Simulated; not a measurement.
Computed with an electronic-structure code on PBE0-D4/def2-TZVP structures; ΔE is electronic, products minus reactants. CBS: MP2 limit from def2 TZ/QZ plus the TZ coupled-cluster correction, frozen cores. Double bonds are as drawn, so ΔE can hold a change between cis and trans. Functionals use def2-TZVPP. B3LYP here is the variant with VWN-RPA as its local correlation; programs differ in this. For Ge outer-core shells are correlated without core-valence functions, which leaves a few kJ/mol of doubt a bond. Scalar relativity is left out up to krypton. One conformer a species, not always the lowest.

Consider the formal exchange of groups at a Ge–C bond: `F/C=[CH]\[GeH2][F]` + `BCSCF` → `BC[S][GeH2][F]` + `F/C=C\CF`.

`F/C=[CH]\[GeH2][F]`:

Cartesian coordinates in Å:
```
F -0.294 -1.563 -1.421
C 0.089 -1.587 -0.136
C 0.207 -0.478 0.566
Ge -0.151 1.272 -0.161
F 0.149 2.354 1.174
H 0.273 -2.600 0.206
H 0.521 -0.567 1.599
H 0.825 1.686 -1.270
H -1.618 1.483 -0.557
```

`BCSCF`:

Cartesian coordinates in Å:
```
B 0.003 -2.117 -0.599
C 0.280 -0.613 -0.338
S -0.722 0.130 0.958
C -0.236 1.833 0.806
F -0.717 2.430 -0.343
H -0.955 -2.675 -0.154
H 0.757 -2.716 -1.309
H 1.346 -0.420 -0.177
H 0.036 -0.137 -1.303
H 0.853 1.925 0.790
H -0.646 2.361 1.670
```

`BC[S][GeH2][F]`:

Z-matrix (Å, degrees):
```
C
S 1 1.819
B 1 1.553 2 114.4
H 1 1.100 2 110.0 3 118.8
H 1 1.096 2 111.1 3 -125.0
Ge 2 2.189 1 99.7 3 -178.1
H 3 1.194 1 122.6 2 6.5
H 3 1.197 1 117.6 2 -174.9
F 6 1.747 2 108.4 1 65.4
H 6 1.536 2 111.9 1 -48.5
H 6 1.532 2 109.8 1 -177.9
```

`F/C=C\CF`:

Z-matrix (Å, degrees):
```
C
F 1 1.387
C 1 1.485 2 109.9
H 1 1.095 2 107.0 3 120.6
H 1 1.091 2 108.2 3 -121.9
C 3 1.320 1 124.9 2 -124.7
H 3 1.084 1 117.9 2 55.4
F 6 1.336 3 122.6 1 -0.1
H 6 1.084 3 125.2 1 -179.6
```

```csv
level,ΔE (kcal/mol),difference from CCSD(T)/CBS
PBE-D4,-14.1,-0.1
r2SCAN-D4,-14.2,-0.2
PBE0-D4,-14.7,-0.7
B3LYP-D4,-14.5,-0.5
ωB97X-V,-13.6,0.4
ωB97M-V,-13.6,0.4
B2PLYP,-14.1,-0.1
PBE,-14.0,0.0
r2SCAN,-14.2,-0.2
PBE0,-14.6,-0.6
B3LYP,-14.4,-0.4
HF/def2-TZVPP,-15.6,-1.6
MP2/def2-TZVPP,-13.6,0.4
SCS-MP2/def2-TZVPP,-13.6,0.4
CCSD/def2-TZVPP,-13.9,0.1
CCSD(T)/def2-TZVPP,-13.6,0.4
HF/def2-QZVPP,-15.6,-1.6
MP2/def2-QZVPP,-13.8,0.2
SCS-MP2/def2-QZVPP,-13.8,0.2
HF/CBS(def2),-15.6,-1.6
MP2/CBS(def2),-13.9,0.1
CCSD/CBS(def2),-14.2,-0.2
CCSD(T)/CBS,-14.0,0
```

Largest T1 diagnostic among the species: 0.012.

In def2-TZVPP, CCSD(T) changes the Hartree–Fock value by +2.0 kcal/mol (the triples alone add +0.2 kcal/mol) and MP2 changes it by +2.0 kcal/mol.

CCSD(T)/CBS has its own doubt, a few kJ/mol and more with outer-core shells, so smaller differences from it don't rank the levels.

Wall times of runs on species here (9 to 11 atoms): PBE-D4/def2-TZVPP single point (4 runs), 1.9 to 3.6 s each on 2 to 4 threads; B3LYP-D4/def2-TZVPP single point (4 runs), 3.6 to 6 s each on 2 to 4 threads; wB97X-V/def2-TZVPP single point (4 runs), 5.5 to 11 s each on 2 to 4 threads; wB97M-V/def2-TZVPP single point (4 runs), 8 to 14 s each on 2 to 4 threads; PBE0-D4/def2-TZVP relaxation (4 runs), 40 s to 3.6 min each on 2 to 4 threads; PBE0-D4/def2-TZVP vibrational analysis, 3.1 min on 2 threads. They ran on Arm Neoverse V1 or Arm Neoverse V2 (where recorded). Some hosts were shared, and the program was a development build.
